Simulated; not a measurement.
Reactions of C4H10ClGa (`C[CH](C)[Ga]([CH3])[Cl]`).

Isolated molecules relaxed with PBE0-D4/def2-TZVP; ΔE leaves out vibrations. CBS: MP2 limit from def2 TZ/QZ plus the TZ coupled-cluster correction, frozen cores. This one scheme is used for every species. Triplets are unrestricted, without spin–orbit coupling. Elements past krypton have def2 core potentials. For Ga, In outer-core shells are correlated without core-valence functions, which leaves a few kJ/mol of doubt a bond. Scalar relativity is left out up to krypton. Each species was taken in one conformer, which may not be the lowest.

Question: Order these by ΔE at CCSD(T)/CBS, lowest first. (Estimate.)
A. `C[CH](C)[Ga]([CH3])[Cl]` + `[NH2][InH][Cl]` → `CC(C)[NH][InH][Cl]` + `[CH3][GaH][Cl]`
B. `C[CH](C)[Ga]([CH3])[Cl]` + `NBN` → `CNBN` + `C[CH2][Ga]([CH3])[Cl]`
C. `C[CH](C)[Ga]([CH3])[Cl]` + `Cl[SiH2][ZnH]` → `[CH3][Zn][SiH2]Cl` + `C[CH2][Ga]([CH3])[Cl]`
D. `C[CH](C)[Ga]([CH3])[Cl]` + `CC1CCCCC1` → `CCC1CCCCC1` + `C[CH2][Ga]([CH3])[Cl]`
E. `C[CH](C)[Ga]([CH3])[Cl]` + `O[SiH](F)S` → `CO[SiH](F)S` + `C[CH2][Ga]([CH3])[Cl]`
F. `C[CH](C)[Ga]([CH3])[Cl]` → `C[CH2][Ga]([CH3])[Cl]` + `[CH2]` (triplet)
G. `C[CH](C)[Ga]([CH3])[Cl]` + H₂ → `C[CH2][Ga]([CH3])[Cl]` + CH₄
H. `C[CH](C)[Ga]([CH3])[Cl]` + `[OH][Ga]([OH])[Cl]` → `[CH3][Ga]([Cl])[Cl]` + `C[CH](C)[Ga]([OH])[OH]`

Answer: G (-70.9 kJ/mol), C (-37.9 kJ/mol), H (-13.8 kJ/mol), D (-1.6 kJ/mol), B (+33.8 kJ/mol), A (+43.0 kJ/mol), E (+56.9 kJ/mol), F (+432.2 kJ/mol).

Largest T1 diagnostic: 0.014, for `[NH2][InH][Cl]`.

Wall times of runs on species here (2 to 24 atoms): PBE0-D4/def2-TZVP relaxation (19 runs), 0.15 to 65 s each on 2 to 5 threads, plus one NVIDIA H100 GPU for 6 of the runs; PBE0-D4/def2-TZVP vibrational analysis (15 runs), 0.15 s to 2.8 min each on 2 to 4 threads, plus one NVIDIA H100 GPU for 2 of the runs. They ran on various AMD EPYC, Arm Neoverse and Intel Xeon processors (where recorded). Some hosts and some GPUs were shared, and the program was a development build.
